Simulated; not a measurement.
The chromium ion Cr+, 23 electrons, occupied as [Ar] 3d5 (the NIST ground configuration). All-electron calculation, scalar-relativistic Kohn-Sham, BLYP, spin-unpolarised, spherical densities, point nucleus. Program: a radial shooting solver on a logarithmic mesh with Libxc functionals.

X-ray form factor f0, the Fourier transform of the density (f0(0) = 23):

sin(theta)/lambda (1/angstrom)  f0 (electrons)
0.05                                    22.587
0.1                                     21.479
0.15                                    19.955
0.2                                     18.267
0.25                                    16.580
0.3                                     14.985
0.4                                     12.253
0.5                                     10.210
0.6                                      8.782
0.8                                      7.124
1                                        6.164
1.25                                     5.164
1.5                                      4.217
2                                        2.726

The calculation behind this took 0.18 s of wall time on one thread (processor not recorded).
